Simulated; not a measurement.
Values are calculated unless marked as measured or tabulated.
Rf V, configuration [Rn] 5f(5/2: 5, 7/2: 8) 7s1 (not the ground configuration).

Code: a radial shooting solver on a logarithmic mesh with Libxc functionals. Model: Dirac Kohn-Sham, BLYP, spin-unpolarised, spherical densities, finite nucleus; Fermi nuclear charge, rms radius 5.95 fm (estimated from 0.836 A^(1/3) + 0.57 fm).

Energy parts (eV):
| part | energy |
|---|---|
| total | -1053376.63 |
| kinetic | 1397476.47 |
| electron-nucleus | -2814576.73 |
| Hartree | 380201.83 |
| exchange-correlation | -16478.20 |

Orbitals (lengths in bohr, moments of r in powers of bohr; r(90%) holds 90 % of the orbital's charge):
| orbital | occ. | eigenvalue (eV) | <1/r> | r(90%) | <r> | small-component weight |
|---|---|---|---|---|---|---|
| 1s1/2 | 2 | -157180.6 | 155.8 | 0.0212 | 0.01125 | 1.71e-01 |
| 2s1/2 | 2 | -30876.03 | 40.68 | 0.0741 | 0.04625 | 4.13e-02 |
| 2p1/2 | 2 | -29967.85 | 40.87 | 0.0632 | 0.03662 | 4.17e-02 |
| 2p3/2 | 4 | -22774.79 | 26.31 | 0.0792 | 0.04863 | 3.32e-02 |
| 3s1/2 | 2 | -8123.122 | 14.53 | 0.180 | 0.1214 | 1.44e-02 |
| 3p1/2 | 2 | -7691.921 | 14.49 | 0.172 | 0.1130 | 1.44e-02 |
| 3p3/2 | 4 | -5982.544 | 10.61 | 0.202 | 0.1344 | 1.19e-02 |
| 3d3/2 | 4 | -5305.574 | 10.51 | 0.179 | 0.1150 | 1.18e-02 |
| 3d5/2 | 6 | -4988.032 | 9.848 | 0.187 | 0.1211 | 1.12e-02 |
| 4s1/2 | 2 | -2247.782 | 6.223 | 0.374 | 0.2612 | 5.49e-03 |
| 4p1/2 | 2 | -2043.111 | 6.126 | 0.374 | 0.2575 | 5.40e-03 |
| 4p3/2 | 4 | -1570.954 | 4.802 | 0.429 | 0.2977 | 4.42e-03 |
| 4d3/2 | 4 | -1249.462 | 4.632 | 0.429 | 0.2903 | 4.20e-03 |
| 4d5/2 | 6 | -1167.771 | 4.396 | 0.444 | 0.3016 | 3.98e-03 |
| 4f5/2 | 6 | -744.2276 | 4.168 | 0.433 | 0.2826 | 3.63e-03 |
| 4f7/2 | 8 | -721.0119 | 4.080 | 0.440 | 0.2879 | 3.54e-03 |
| 5s1/2 | 2 | -568.6024 | 2.848 | 0.741 | 0.5257 | 1.97e-03 |
| 5p1/2 | 2 | -481.5042 | 2.739 | 0.765 | 0.5386 | 1.86e-03 |
| 5p3/2 | 4 | -354.6088 | 2.226 | 0.882 | 0.6215 | 1.48e-03 |
| 5d3/2 | 4 | -227.2663 | 2.012 | 0.972 | 0.6713 | 1.25e-03 |
| 5d5/2 | 6 | -208.6646 | 1.915 | 1.01 | 0.6985 | 1.17e-03 |
| 6s1/2 | 2 | -121.8794 | 1.211 | 1.60 | 1.127 | 5.10e-04 |
| 6p1/2 | 2 | -94.0215 | 1.097 | 1.76 | 1.229 | 4.27e-04 |
| 6p3/2 | 4 | -71.7361 | 0.8860 | 2.09 | 1.461 | 3.01e-04 |
| 5f5/2 | 5 | -65.2869 | 1.461 | 1.39 | 0.8991 | 7.21e-04 |
| 5f7/2 | 8 | -62.1465 | 1.421 | 1.43 | 0.9231 | 6.88e-04 |
| 7s1/2 | 1 | -38.4790 | 0.5077 | 3.55 | 2.530 | 1.10e-04 |

The highest occupied level is 7s1/2 at -38.479 eV. The electron density at the nucleus is 1.72e+07 e/bohr^3. Summed over all electrons, <r^2> = 47.50 bohr^2, which gives a Langevin (diamagnetic) susceptibility term of -37.6 x 10^-6 cm^3/mol.

The run behind this needed 0.27 s on one thread (processor not recorded).
